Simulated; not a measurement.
An input meant for (CuOtBu)3 ring (C12H27Cu3O3) (charge 0, singlet).

```yaml
crystal:
  periodic: [false, false, false]
  atoms:
    - {symbol: Cu, position_ang: [1.034267, -0.570606, -0.845955]}
    - {symbol: O, position_ang: [0.209457, 0.585167, -2.127443]}
    - {symbol: C, position_ang: [0.871852, 1.776444, -2.580763]}
    - {symbol: C, position_ang: [2.140284, 1.336612, -3.324328]}
    - {symbol: C, position_ang: [-0.099214, 2.502148, -3.521837]}
    - {symbol: C, position_ang: [1.230464, 2.671145, -1.384545]}
    - {symbol: Cu, position_ang: [-1.108904, 0.654974, -0.742776]}
    - {symbol: O, position_ang: [-1.978841, 0.286221, 0.919853]}
    - {symbol: C, position_ang: [-3.301770, -0.275862, 0.950148]}
    - {symbol: C, position_ang: [-4.265801, 0.806158, 0.445764]}
    - {symbol: C, position_ang: [-3.366260, -1.519073, 0.050488]}
    - {symbol: C, position_ang: [-3.599666, -0.649451, 2.408422]}
    - {symbol: Cu, position_ang: [-0.444451, -0.839484, 1.112585]}
    - {symbol: O, position_ang: [1.201866, -1.709768, 0.682065]}
    - {symbol: C, position_ang: [2.341818, -1.628776, 1.551246]}
    - {symbol: C, position_ang: [3.496207, -2.356652, 0.848960]}
    - {symbol: C, position_ang: [1.964922, -2.326203, 2.865354]}
    - {symbol: C, position_ang: [2.707732, -0.158820, 1.805706]}
    - {symbol: H, position_ang: [2.804122, 0.779171, -2.628955]}
    - {symbol: H, position_ang: [1.877954, 0.660759, -4.162246]}
    - {symbol: H, position_ang: [2.704662, 2.201295, -3.728504]}
    - {symbol: H, position_ang: [0.344464, 3.430615, -3.934819]}
    - {symbol: H, position_ang: [-0.383408, 1.839342, -4.362885]}
    - {symbol: H, position_ang: [-1.023592, 2.771551, -2.969334]}
    - {symbol: H, position_ang: [0.307653, 2.950047, -0.830850]}
    - {symbol: H, position_ang: [1.742278, 3.604509, -1.697952]}
    - {symbol: H, position_ang: [1.896597, 2.126200, -0.682881]}
    - {symbol: H, position_ang: [-4.185504, 1.714125, 1.075687]}
    - {symbol: H, position_ang: [-5.318604, 0.458367, 0.456120]}
    - {symbol: H, position_ang: [-3.999918, 1.085818, -0.595843]}
    - {symbol: H, position_ang: [-2.635860, -2.279955, 0.401320]}
    - {symbol: H, position_ang: [-3.102699, -1.247707, -0.994278]}
    - {symbol: H, position_ang: [-4.374817, -1.981731, 0.046569]}
    - {symbol: H, position_ang: [-4.615112, -1.079231, 2.524890]}
    - {symbol: H, position_ang: [-3.515650, 0.244652, 3.057357]}
    - {symbol: H, position_ang: [-2.859582, -1.399376, 2.759414]}
    - {symbol: H, position_ang: [4.420223, -2.351651, 1.461817]}
    - {symbol: H, position_ang: [3.715656, -1.861045, -0.119910]}
    - {symbol: H, position_ang: [3.214371, -3.407342, 0.639174]}
    - {symbol: H, position_ang: [1.660423, -3.373151, 2.668072]}
    - {symbol: H, position_ang: [2.806649, -2.331183, 3.587142]}
    - {symbol: H, position_ang: [1.105325, -1.800543, 3.333693]}
    - {symbol: H, position_ang: [2.955236, 0.339273, 0.843177]}
    - {symbol: H, position_ang: [1.845734, 0.377254, 2.256802]}
    - {symbol: H, position_ang: [3.579440, -0.054256, 2.484263]}
basis:
  gaussian: {orbitals: 6-31G}
magnetization: {spin_polarized: true, initial_magnetization: 8}
hamiltonian: {xc: {name: PBE0}, dispersion: d3bjatm}
scf: {omitted_lower_state_checks: [starts]}
output: {forces: true}
```

```sh
$ dft run in.yaml --threads 2 --pin off --events-out ev --progress --plain --max-ram 32768MiB --backend cuda --devices 0, --max-vram 18GiB
```

Shortened log:

```
Functional definition: PBE0
3468 factors; integrals over basis functions are off by at most 1.6e-4 eV
mean field evaluation 1: about -152835.6397 eV, gradient 8.3e1 eV
mean field evaluation 2: about -152715.8956 eV, gradient 2.0e2 eV
mean field evaluation 4: about -152845.4528 eV, gradient 7.6e1 eV
mean field evaluation 8: about -152865.6019 eV, gradient 1.0e1 eV
mean field evaluation 16: about -152867.4593 eV, gradient 1.0e0 eV
mean field evaluation 32: about -152867.7590 eV, gradient 7.3e-5 eV
mean field -152867.75898744 eV, -5617.7865252998 hartree, gradient 5.9e-6 eV, S^2 20.017048; 0 other end points of the search recorded, 0 dependent functions left out
reference -152867.75905032 eV, -5617.7865276106 hartree; 109, 101 occupied and 167, 175 virtual orbitals, 3468 factors
Total energy: -152869.15306713 eV, -5617.8377567835 hartree
Atom 0 force     1.134507    -0.909033    -1.070438 eV/Å
Atom 1 force     0.852591     0.317847     0.115917 eV/Å
Atom 2 force     0.593714     0.703263    -1.680426 eV/Å
Atom 3 force     0.402111    -0.198708    -0.116035 eV/Å
Atom 4 force    -0.521036     0.208175    -0.178723 eV/Å
Atom 5 force    -0.092627     0.156182     0.928209 eV/Å
Atom 6 force    -1.557762     1.443592    -0.507103 eV/Å
Atom 7 force    -0.423021    -0.667813    -0.267437 eV/Å
Atom 8 force    -1.574119     0.325535     0.697686 eV/Å
Atom 9 force    -0.204174     0.348401    -0.279677 eV/Å
Atom 10 force     0.422188    -0.464357    -0.486200 eV/Å
Atom 11 force     0.082482    -0.179304     0.470822 eV/Å
Atom 12 force    -0.532172    -0.329745     1.951833 eV/Å
Atom 13 force     0.777814     0.343760    -0.224991 eV/Å
Atom 14 force     1.061382    -1.220237     1.000598 eV/Å
Atom 15 force     0.303867    -0.157746    -0.434554 eV/Å
Atom 16 force    -0.214889    -0.125579     0.398656 eV/Å
Atom 17 force    -0.129061     0.911783    -0.159154 eV/Å
Atom 18 force    -0.302034     0.173225    -0.278531 eV/Å
Atom 19 force     0.079881     0.284630     0.350860 eV/Å
Atom 20 force    -0.361972    -0.242019     0.198842 eV/Å
Atom 21 force    -0.023417    -0.434169     0.237070 eV/Å
Atom 22 force     0.157390     0.256906     0.361773 eV/Å
Atom 23 force     0.345278    -0.138625    -0.214163 eV/Å
Atom 24 force     0.278061    -0.103714    -0.245596 eV/Å
Atom 25 force    -0.252804    -0.507946    -0.122754 eV/Å
Atom 26 force    -0.198488     0.160217    -0.335532 eV/Å
Atom 27 force    -0.008340    -0.402235    -0.276620 eV/Å
Atom 28 force     0.463582     0.006553     0.093898 eV/Å
Atom 29 force    -0.090248    -0.058921     0.458527 eV/Å
Atom 30 force    -0.303662     0.295671    -0.094297 eV/Å
Atom 31 force    -0.143421    -0.074500     0.420764 eV/Å
Atom 32 force     0.411793     0.373189     0.145119 eV/Å
Atom 33 force     0.368347     0.228754    -0.204355 eV/Å
Atom 34 force    -0.019705    -0.385568    -0.300534 eV/Å
Atom 35 force    -0.288870     0.346704    -0.101879 eV/Å
Atom 36 force    -0.472944     0.061797    -0.125643 eV/Å
Atom 37 force    -0.116024    -0.180952     0.364650 eV/Å
Atom 38 force     0.089219     0.432463     0.131088 eV/Å
Atom 39 force     0.126511     0.434450     0.058154 eV/Å
Atom 40 force    -0.238708     0.056578    -0.414312 eV/Å
Atom 41 force     0.308989    -0.238677    -0.215888 eV/Å
Atom 42 force    -0.104227    -0.261441     0.318437 eV/Å
Atom 43 force     0.300589    -0.249321    -0.110180 eV/Å
Atom 44 force    -0.386574    -0.339067    -0.257883 eV/Å
Dipole moment:     0.113317     0.029574     0.037148 e Å
Checks for a lower state left out: starts
```

In this input the spin is set far too high (8 unpaired electrons typed, 0 in the singlet as meant). Self-consistency was reached. The result belongs to that input, not to the species as meant.

The 6-31G sets use Cartesian d functions.

Cost: the calculation behind this (45 atoms in its input) took 16 s of wall time on one NVIDIA H100 GPU, with 2 threads of AMD EPYC 7R13. The host and GPU were shared, so the time is rough. The program was a development build.
